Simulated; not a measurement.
The gradient vanishes at this geometry of SeH2 (point group D∞h).

```xyz
3

Se     0.0000     0.0000     0.0000
H      0.0000     0.0000     1.4330
H      0.0000     0.0000    -1.4330
```
Charge 0, spin multiplicity 1.

**Question.** Is this stationary point a minimum or a saddle point for PBE-D3(BJ)/def2-TZVP, restricted? Give the evidence from the Hessian.

**Answer.** Saddle of order 2, 1788i, 1788i cm⁻¹. Vibrational wavenumbers (cm⁻¹): 1788i, 1788i, 2509, 2657. The lowest imaginary mode moves mainly H2, H3. Stepping along it and relaxing lowers the energy by 72.5 kcal/mol: the bonds are kept, in a shape that is bent, 91° (that point against this one: H–Se 1.48 against 1.43 Å; sorted bond angles differing by up to 89°), and the point group is then C2v (minimum). The finite-difference Hessian keeps the D3 coordination weights fixed.
